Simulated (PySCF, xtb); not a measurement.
C2H4FNOSi, SMILES N#CO[Si@@H](C)F.

Geometry optimised at PBE0-D3(BJ)/def2-SVP. The structure was generated by enumeration; whether it is a known compound was not checked. The values are those of a single conformer.

Method: C-PCM-PBE0/def2-SVP run with PySCF 2.14.0.

The values are the electrostatic part of the solvation free energy, E(continuum) − E(gas) at the gas-phase geometry, in a cavity of scaled van der Waals radii (PySCF's table); cavitation and dispersion terms are not included. In vacuum the orbital gap is 9.22 eV. The dipole moment in vacuum is 5.55 D.

```
solvent            ε  ΔG(elec) (kcal/mol)  dipole (D)  gap (eV)
-------------  -----  -------------------  ----------  --------
water          78.36                 -7.8        6.70      9.90
chloroform      4.71                 -6.0        6.43      9.76
cyclohexanone  15.62                 -7.4        6.63      9.86
```

For comparison, GFN2-xTB/ALPB(water) (xtb, at the GFN2-xTB geometry, all terms of that model) gives -6.1 kcal/mol.
